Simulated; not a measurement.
`O[SiH2][SiH2]CCl` and `P[SiH2]CCl` differ in one atom or group.

PBE0-D4/def2-TZVP geometries, multiplicity 1. Each molecule was computed in one conformer, which needn't be the lowest.

| property | `O[SiH2][SiH2]CCl` |
| --- | --- |
| HOMO–LUMO gap (ωB97M-V/def2-TZVPP) / eV | 10.84 |
| HOMO–LUMO gap (PBE/def2-TZVPP) / eV | 5.00 |
| size of the dipole moment (PBE/def2-TZVPP) / D | 1.44 |
| LUMO energy (B3LYP/def2-TZVPP) / eV | -0.88 |
| HOMO–LUMO gap (PBE0/def2-TZVPP) / eV | 7.09 |
| ideal-gas entropy at 298 K and 1 bar (rigid rotor, harmonic PBE0-D4/def2-TZVP) / J/(mol·K) | 397 |

(1) Give the same properties after the change, and the shifts. (An estimate is asked.)

Answers

(1) The program gave:
```tsv
property	`P[SiH2]CCl`	shift
HOMO–LUMO gap (ωB97M-V/def2-TZVPP) / eV	11.65	0.81
HOMO–LUMO gap (PBE/def2-TZVPP) / eV	5.63	0.63
size of the dipole moment (PBE/def2-TZVPP) / D	1.50	0.06
LUMO energy (B3LYP/def2-TZVPP) / eV	-0.15	0.73
HOMO–LUMO gap (PBE0/def2-TZVPP) / eV	7.75	0.66
ideal-gas entropy at 298 K and 1 bar (rigid rotor, harmonic PBE0-D4/def2-TZVP) / J/(mol·K)	349	-48
```

With PBE0 the HOMO rises by 0.11 eV and the LUMO rises by 0.76 eV, so the gap widens by about 0.65 eV. PBE moves the HOMO by -0.02 eV and ωB97M-V by 0.08 eV. The zero-point energy changes by -35.3 kJ/mol with -6 modes. Dipoles are sizes alone; their direction can turn. Modes under 60 cm⁻¹, often nearly free rotors, make the harmonic entropy too high.

B3LYP here is the variant with VWN-RPA as its local correlation; programs differ in this.

Positive LUMOs are unbound, so they and the gaps depend on the basis.

Wall-clock times of runs on species here (10 to 12 atoms): PBE0-D4/def2-TZVPP single point (2 runs), 4.6 to 5 s each; B97M-V/def2-TZVPP single point (2 runs), 7 to 17 s each; wB97M-V/def2-TZVPP single point (2 runs), 15 to 20 s each; PBE0-D4/def2-TZVP relaxation (2 runs), 44 to 46 s each; PBE0-D4/def2-TZVP vibrational analysis (2 runs), 2.4 to 3.4 min each. They ran on 2 to 4 threads of Arm Neoverse V1 (where recorded). Some hosts were shared with other jobs. The program was a development build.
